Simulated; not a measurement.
Spin states of FeO ([O]=[Fe]). Each multiplicity (3, 5, 7) was relaxed separately from this start (or a copy with other small noise):

```xyz
2

Fe     0.0096    -0.0159    -0.7955
O     -0.0096     0.0159     0.7955
```

Charge 0. Energies are electronic, without zero-point terms. Only these multiplicities were tried. The multiplicity alone is fixed; the spatial state is the one that the search reached.

Q: Give the order of the spin states from PBE0/def2-TZVP (unrestricted).

A: Quintet < septet < triplet. The quintet lies lowest; the septet follows 17.2 kcal/mol above it.

```tsv
state	ΔE (kcal/mol)	<S²>	point group	bonding	Hessian
triplet	23.7	3.02	C∞v	same bonds	minimum
quintet	0.0	6.05	C∞v	same bonds	minimum
septet	17.2	12.02	C∞v	same bonds	minimum
```

- triplet: Bond lengths (Å): Fe1–O2 1.574.
- quintet: Bond lengths (Å): Fe1–O2 1.598.
- septet: Bond lengths (Å): Fe1–O2 1.660.

triplet: <S²> is 3.02 against 2.00 for a pure state, so the energy is that of a mixture of spin states.
